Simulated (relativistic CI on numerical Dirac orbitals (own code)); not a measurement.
## Sensitivity of the levels of Cm²⁴⁺ to α and to the nuclear radius

These numbers are calculated, not measured: Dirac-Coulomb-Breit CI, orbitals from a KLI potential per configuration, derivatives by finite differences, unscaled Slater integrals, QED left out (own radial code, finite nucleus).

Configuration list (outside the closed core [Kr] 4d10 4f14 5s2): 5p6 5d4, 5p6 5d3 5f, 5p5 5d5, 5p6 5d2 5f2, 5p6 5d2 6s2. Levels of other configurations are missing.

With x = (α/α₀)² − 1 an excitation energy changes as ω = ω₀ + qx; K = 2q/ω₀ is the relative enhancement. Terms are leading LS components, so labels can repeat. The field-shift factor is F = δν/δ⟨r²⟩ for the transition from the lowest level.

Lowest level 5p6 5d4 3P_0.

```csv
Level,ω₀ (cm⁻¹),q (cm⁻¹),F (GHz/fm²)
5p6 5d4 5D_1,93552,112600,14.8
5p6 5d4 3F_4,122069,112200,15.8
5p6 5d4 5D_2,123274,120800,16.7
5p6 5d4 3F_3,131171,118000,16.7
5p6 5d4 5D_0,205843,223100,30.2
5p6 5d4 5D_2,209003,216000,29.5
5p6 5d4 3H_4,214502,225200,30.6
5p6 5d4 5D_3,216895,223800,30.5
5p6 5d4 3H_5,228599,222900,30.8
5p6 5d4 3P_1,233492,226800,31.5
5p6 5d4 1I_6,237003,223400,31.2
5p6 5d4 3F_3,243114,220900,31.2
5p6 5d4 3G_4,245339,224800,31.7
5p6 5d4 3F_2,246454,225100,31.7
5p6 5d4 3F_2,269715,225500,33
5p6 5d4 3F_4,280930,230000,33.5
5p6 5d4 1D_2,303331,232200,34.7
5p6 5d4 5D_4,328611,330100,45.4
5p6 5d4 3P_0,329310,251200,37.8
5p6 5d4 3F_3,329761,332800,45.8
5p6 5d4 3D_1,339108,332300,46.1
5p6 5d4 3G_5,344592,336700,46.6
5p6 5d4 3H_6,348188,335700,46.6
```

At this charge energies of transitions that change n are usually good to better than 1 %, and those within a shell (Δn = 0) to a few per cent. Terms inside the open d or f shell come out 10 to 20 % too wide with unscaled integrals.

(1) Which transition from the lowest level has the largest |K|?

Results:

(1) 5p6 5d4 5D_1 at 93552 cm⁻¹, K = 2.41.
